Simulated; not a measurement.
Relaxation of mer-CrCl3(py)3 (C15H15Cl3CrN3) with UKS PBE-D4/def2-SVP.

```sh
$ dft run in.yaml --threads 4 --pin off --events-out ev --progress --plain --max-ram 46080MiB --backend cuda --devices 0, --max-vram 37GiB
```

```yaml
crystal:
  periodic: [false, false, false]
  atoms:
    - {symbol: C, position_ang: [-1.720610, 0.767560, -0.897020]}
    - {symbol: C, position_ang: [-3.099320, 0.818300, -0.944330]}
    - {symbol: C, position_ang: [-3.838110, 0.002770, -0.098650]}
    - {symbol: C, position_ang: [-3.140270, -0.839330, 0.755460]}
    - {symbol: C, position_ang: [-1.759670, -0.827340, 0.737260]}
    - {symbol: C, position_ang: [0.153560, 2.757630, 0.833820]}
    - {symbol: C, position_ang: [0.140430, 4.138150, 0.883460]}
    - {symbol: C, position_ang: [0.966370, 4.852560, 0.028330]}
    - {symbol: C, position_ang: [1.772480, 4.136060, -0.842730]}
    - {symbol: C, position_ang: [1.726040, 2.754470, -0.824760]}
    - {symbol: C, position_ang: [0.337910, -2.807040, -0.809340]}
    - {symbol: C, position_ang: [0.383250, -4.187950, -0.812680]}
    - {symbol: C, position_ang: [1.206900, -4.839400, 0.093500]}
    - {symbol: C, position_ang: [1.955150, -4.062410, 0.963940]}
    - {symbol: C, position_ang: [1.850790, -2.685580, 0.899440]}
    - {symbol: Cl, position_ang: [0.812970, 0.016370, 2.272760]}
    - {symbol: Cl, position_ang: [0.975290, -0.039190, -2.267450]}
    - {symbol: Cl, position_ang: [3.214390, 0.078240, 0.081400]}
    - {symbol: Cr, position_ang: [0.993550, 0.002960, 0.003720]}
    - {symbol: N, position_ang: [-1.040500, -0.034540, -0.067280]}
    - {symbol: N, position_ang: [0.931340, 2.062150, -0.002500]}
    - {symbol: N, position_ang: [1.053760, -2.053500, 0.031830]}
    - {symbol: H, position_ang: [-1.127290, 1.370780, -1.570250]}
    - {symbol: H, position_ang: [-3.584290, 1.487470, -1.637060]}
    - {symbol: H, position_ang: [-4.916680, 0.021160, -0.105840]}
    - {symbol: H, position_ang: [-3.657910, -1.497330, 1.434910]}
    - {symbol: H, position_ang: [-1.197930, -1.452440, 1.416130]}
    - {symbol: H, position_ang: [-0.465880, 2.180010, 1.507900]}
    - {symbol: H, position_ang: [-0.503730, 4.640930, 1.587280]}
    - {symbol: H, position_ang: [0.983460, 5.931350, 0.044070]}
    - {symbol: H, position_ang: [2.436420, 4.636970, -1.528840]}
    - {symbol: H, position_ang: [2.345030, 2.173620, -1.494840]}
    - {symbol: H, position_ang: [-0.280150, -2.276690, -1.522440]}
    - {symbol: H, position_ang: [-0.215320, -4.740180, -1.519580]}
    - {symbol: H, position_ang: [1.266320, -5.916650, 0.116200]}
    - {symbol: H, position_ang: [2.617730, -4.511290, 1.686110]}
    - {symbol: H, position_ang: [2.424520, -2.058670, 1.568090]}
basis:
  gaussian: {orbitals: def2-SVP, fitting: {mean_field: def2-universal-jkfit}}
magnetization: {spin_polarized: true, initial_magnetization: 3}
hamiltonian: {xc: pbe, dispersion: d4}
scf: {lower_state_search: "off"}
output: {orbitals: {seedname: orbitals}}
relax: {f_tol: 0.03, max_steps: 70}
```

Hardware: 4 threads of AMD EPYC 7R13 on a shared host and a share (37 GiB) of an NVIDIA H100 80GB HBM3. Wall time 20 s, peak host memory 0.95 GiB.

Positions (Å) and forces (eV/Å) at steps 1, 2, 3, 4, 6 of 6:

```xyz
37
step=1 energy=-86189.7687 eV
C    -1.721    0.768   -0.897    0.221    0.252   -0.333
C    -3.099    0.818   -0.944   -0.269   -0.028    0.076
C    -3.838    0.003   -0.099    0.138   -0.005    0.001
C    -3.140   -0.839    0.755   -0.253    0.021   -0.086
C    -1.760   -0.827    0.737    0.198   -0.257    0.319
C     0.154    2.758    0.834   -0.325   -0.209    0.306
C     0.140    4.138    0.883    0.024    0.206   -0.050
C     0.966    4.853    0.028   -0.007   -0.073    0.012
C     1.772    4.136   -0.843   -0.049    0.162    0.066
C     1.726    2.754   -0.825    0.348   -0.162   -0.416
C     0.338   -2.807   -0.809   -0.317    0.201   -0.319
C     0.383   -4.188   -0.813    0.024   -0.201    0.048
C     1.207   -4.839    0.093   -0.012    0.062   -0.020
C     1.955   -4.062    0.964   -0.043   -0.155   -0.075
C     1.851   -2.686    0.899    0.330    0.188    0.427
Cl    0.813    0.016    2.273   -0.091   -0.041    0.566
Cl    0.975   -0.039   -2.267   -0.063    0.047   -0.577
Cl    3.214    0.078    0.081    0.659    0.022    0.026
Cr    0.994    0.003    0.004    0.364   -0.001    0.021
N    -1.040   -0.035   -0.067   -0.375   -0.009   -0.030
N     0.931    2.062   -0.003   -0.052   -0.070    0.017
N     1.054   -2.054    0.032   -0.063    0.060   -0.025
H    -1.127    1.371   -1.570    0.441    0.309   -0.404
H    -3.584    1.487   -1.637   -0.302    0.496   -0.495
H    -4.917    0.021   -0.106   -0.782    0.013   -0.009
H    -3.658   -1.497    1.435   -0.330   -0.494    0.488
H    -1.198   -1.452    1.416    0.427   -0.334    0.450
H    -0.466    2.180    1.508   -0.291   -0.419    0.392
H    -0.504    4.641    1.587   -0.472    0.314    0.502
H     0.983    5.931    0.044    0.013    0.778    0.010
H     2.436    4.637   -1.529    0.485    0.314   -0.501
H     2.345    2.174   -1.495    0.337   -0.454   -0.349
H    -0.280   -2.277   -1.522   -0.299    0.395   -0.417
H    -0.215   -4.740   -1.520   -0.442   -0.350   -0.511
H     1.266   -5.917    0.116    0.044   -0.774    0.014
H     2.618   -4.511    1.686    0.484   -0.284    0.530
H     2.425   -2.059    1.568    0.299    0.478    0.345
37
step=2 energy=-86190.0942 eV
C    -1.745    0.743   -0.929    0.108    0.131   -0.081
C    -3.136    0.799   -0.968   -0.146   -0.067    0.029
C    -3.877   -0.014   -0.104    0.104   -0.014    0.000
C    -3.177   -0.847    0.776   -0.128    0.062   -0.033
C    -1.783   -0.814    0.781    0.101   -0.119    0.120
C     0.170    2.780    0.857   -0.119   -0.101    0.173
C     0.150    4.173    0.895    0.040    0.115   -0.043
C     0.979    4.888    0.025   -0.018   -0.069   -0.005
C     1.791    4.167   -0.856   -0.056    0.080    0.037
C     1.745    2.774   -0.839    0.197   -0.056   -0.167
C     0.348   -2.815   -0.831   -0.117    0.103   -0.172
C     0.386   -4.209   -0.835    0.041   -0.106    0.038
C     1.211   -4.868    0.082   -0.016    0.066   -0.002
C     1.963   -4.093    0.970   -0.056   -0.082   -0.039
C     1.859   -2.704    0.918    0.181    0.063    0.180
Cl    0.797   -0.008    2.317    0.011    0.004    0.163
Cl    0.955    0.000   -2.298    0.025   -0.005   -0.171
Cl    3.273    0.083    0.092    0.118   -0.007    0.002
Cr    1.013    0.007    0.012    0.267    0.010    0.022
N    -1.067   -0.036   -0.059   -0.426   -0.004   -0.029
N     0.950    2.087    0.005   -0.038    0.092    0.040
N     1.064   -2.071    0.033   -0.023   -0.099   -0.051
H    -1.136    1.323   -1.632    0.159    0.035   -0.076
H    -3.627    1.467   -1.681   -0.076    0.122   -0.132
H    -4.971   -0.001   -0.116   -0.208   -0.001   -0.005
H    -3.700   -1.507    1.473   -0.085   -0.126    0.129
H    -1.207   -1.402    1.503    0.140   -0.032    0.071
H    -0.424    2.187    1.561   -0.055   -0.153    0.059
H    -0.501    4.683    1.611   -0.119    0.081    0.133
H     0.995    5.983    0.037    0.004    0.204   -0.002
H     2.462    4.673   -1.556    0.129    0.081   -0.130
H     2.369    2.174   -1.509    0.050   -0.163   -0.072
H    -0.245   -2.264   -1.570   -0.058    0.147   -0.063
H    -0.217   -4.763   -1.560   -0.111   -0.086   -0.136
H     1.270   -5.961    0.099    0.012   -0.202    0.005
H     2.630   -4.552    1.704    0.127   -0.077    0.134
H     2.433   -2.063    1.594    0.042    0.171    0.073
37
step=3 energy=-86190.1385 eV
C    -1.777    0.727   -0.944    0.042   -0.082   -0.067
C    -3.176    0.764   -0.997   -0.023    0.002    0.028
C    -3.913   -0.034   -0.109    0.054   -0.008    0.017
C    -3.213   -0.833    0.808   -0.029    0.008   -0.042
C    -1.814   -0.793    0.818    0.032    0.048    0.058
C     0.200    2.792    0.891   -0.052    0.008    0.004
C     0.171    4.191    0.914    0.029    0.015   -0.020
C     0.986    4.902    0.019    0.003   -0.038    0.023
C     1.799    4.178   -0.865   -0.003    0.001    0.024
C     1.766    2.779   -0.834    0.000    0.021   -0.072
C     0.374   -2.810   -0.866   -0.048    0.001   -0.002
C     0.403   -4.209   -0.868    0.029   -0.015    0.019
C     1.210   -4.874    0.068    0.001    0.040   -0.020
C     1.959   -4.106    0.972   -0.004   -0.004   -0.030
C     1.869   -2.710    0.920    0.002   -0.020    0.068
Cl    0.829   -0.003    2.346   -0.032   -0.035   -0.032
Cl    0.989    0.002   -2.310   -0.054    0.044    0.024
Cl    3.296    0.076    0.099   -0.024   -0.001   -0.001
Cr    1.026    0.010    0.020    0.186    0.008    0.017
N    -1.104   -0.031   -0.047   -0.187    0.015   -0.011
N     0.974    2.101    0.027   -0.014    0.056    0.002
N     1.084   -2.077    0.020   -0.033   -0.066    0.006
H    -1.155    1.274   -1.670    0.031   -0.009    0.056
H    -3.671    1.411   -1.737    0.011   -0.035    0.023
H    -5.014   -0.033   -0.132    0.026   -0.005    0.000
H    -3.738   -1.482    1.524    0.005    0.030   -0.014
H    -1.223   -1.342    1.568    0.022    0.026   -0.058
H    -0.388    2.187    1.600    0.044   -0.012   -0.024
H    -0.479    4.707    1.636    0.018   -0.005   -0.016
H     0.994    6.003    0.019   -0.005   -0.028   -0.006
H     2.465    4.684   -1.579   -0.023   -0.007    0.015
H     2.374    2.161   -1.512   -0.017   -0.012    0.047
H    -0.208   -2.239   -1.605    0.044    0.012    0.029
H    -0.197   -4.762   -1.606    0.019    0.009    0.016
H     1.261   -5.975    0.086   -0.004    0.025    0.003
H     2.618   -4.575    1.718   -0.026    0.003   -0.016
H     2.425   -2.059    1.611   -0.019    0.011   -0.047
37
step=4 energy=-86190.1433 eV
C    -1.775    0.696   -0.968   -0.016    0.059    0.088
C    -3.174    0.734   -1.018    0.005   -0.039   -0.016
C    -3.909   -0.045   -0.112    0.024   -0.012    0.002
C    -3.210   -0.820    0.827   -0.005    0.037    0.010
C    -1.811   -0.769    0.843   -0.015   -0.035   -0.063
C     0.203    2.793    0.895    0.030    0.015    0.016
C     0.178    4.192    0.921    0.001   -0.007   -0.007
C     0.988    4.903    0.022   -0.017   -0.011   -0.004
C     1.794    4.181   -0.870   -0.010   -0.017   -0.013
C     1.760    2.782   -0.844    0.027    0.030    0.029
C     0.370   -2.802   -0.866    0.033   -0.012   -0.010
C     0.404   -4.202   -0.881   -0.001    0.009    0.006
C     1.206   -4.871    0.055   -0.012    0.012    0.001
C     1.947   -4.111    0.972   -0.014    0.016    0.012
C     1.854   -2.714    0.933    0.023   -0.031   -0.024
Cl    0.822   -0.022    2.350    0.030    0.027   -0.014
Cl    0.969    0.032   -2.306    0.040   -0.028    0.005
Cl    3.308    0.077    0.103   -0.061   -0.008   -0.008
Cr    1.038    0.013    0.026    0.014    0.005    0.012
N    -1.105   -0.031   -0.044   -0.077    0.003   -0.009
N     0.974    2.106    0.025   -0.001    0.015    0.013
N     1.075   -2.077    0.030    0.003   -0.019   -0.024
H    -1.146    1.241   -1.690   -0.018   -0.054    0.021
H    -3.671    1.362   -1.774    0.014   -0.038    0.035
H    -5.011   -0.049   -0.137    0.039    0.000    0.003
H    -3.736   -1.451    1.559    0.013    0.033   -0.036
H    -1.213   -1.305    1.598   -0.015    0.049   -0.029
H    -0.367    2.182    1.613    0.012    0.007   -0.035
H    -0.465    4.708    1.650    0.025   -0.012   -0.028
H     0.993    6.005    0.021    0.006   -0.040    0.005
H     2.455    4.690   -1.589   -0.026   -0.011    0.029
H     2.371    2.160   -1.515   -0.034    0.017    0.019
H    -0.196   -2.220   -1.611    0.012   -0.008    0.037
H    -0.187   -4.750   -1.630    0.025    0.016    0.030
H     1.257   -5.972    0.066    0.004    0.040   -0.005
H     2.600   -4.586    1.720   -0.026    0.009   -0.031
H     2.412   -2.063    1.622   -0.032   -0.017   -0.018
37
step=6 energy=-86190.1475 eV
C    -1.777    0.679   -0.976   -0.008   -0.002    0.015
C    -3.175    0.700   -1.036    0.000   -0.001   -0.009
C    -3.907   -0.058   -0.112   -0.002    0.003    0.002
C    -3.207   -0.800    0.850   -0.002   -0.007    0.005
C    -1.809   -0.747    0.864   -0.008    0.010   -0.008
C     0.211    2.791    0.902    0.013    0.011    0.000
C     0.179    4.190    0.927   -0.012    0.001   -0.001
C     0.981    4.903    0.025    0.007   -0.003    0.006
C     1.792    4.185   -0.866    0.000    0.006   -0.012
C     1.766    2.786   -0.837    0.000    0.010    0.015
C     0.375   -2.793   -0.877    0.014   -0.011    0.001
C     0.404   -4.192   -0.897   -0.012   -0.001    0.001
C     1.194   -4.867    0.044    0.007    0.004   -0.007
C     1.931   -4.113    0.968   -0.002   -0.005    0.013
C     1.846   -2.718    0.933    0.000   -0.011   -0.015
Cl    0.850   -0.007    2.352    0.001   -0.002    0.003
Cl    0.990    0.027   -2.303    0.001    0.002   -0.003
Cl    3.308    0.069    0.097    0.001    0.000   -0.001
Cr    1.044    0.016    0.028   -0.001    0.000    0.001
N    -1.106   -0.025   -0.037    0.014   -0.004   -0.003
N     0.983    2.107    0.032   -0.009   -0.019   -0.009
N     1.076   -2.075    0.026   -0.012    0.017    0.008
H    -1.147    1.202   -1.712    0.004    0.003   -0.005
H    -3.674    1.301   -1.810    0.000   -0.005   -0.003
H    -5.008   -0.072   -0.141    0.001    0.001    0.002
H    -3.733   -1.411    1.598    0.000   -0.001   -0.001
H    -1.207   -1.256    1.633    0.004    0.001    0.007
H    -0.360    2.178    1.615    0.001   -0.002    0.004
H    -0.464    4.705    1.655   -0.004    0.000   -0.004
H     0.981    6.003    0.021    0.004   -0.002    0.004
H     2.448    4.696   -1.584   -0.005    0.000   -0.003
H     2.374    2.166   -1.510    0.005   -0.004   -0.001
H    -0.188   -2.206   -1.618    0.001    0.004   -0.005
H    -0.181   -4.735   -1.652   -0.004    0.001    0.004
H     1.240   -5.967    0.052    0.004    0.002   -0.005
H     2.575   -4.595    1.717   -0.006   -0.001    0.003
H     2.395   -2.071    1.631    0.004    0.004    0.002
```

Single mean-field runs in def2-SVP are fitted with def2-universal-jkfit.
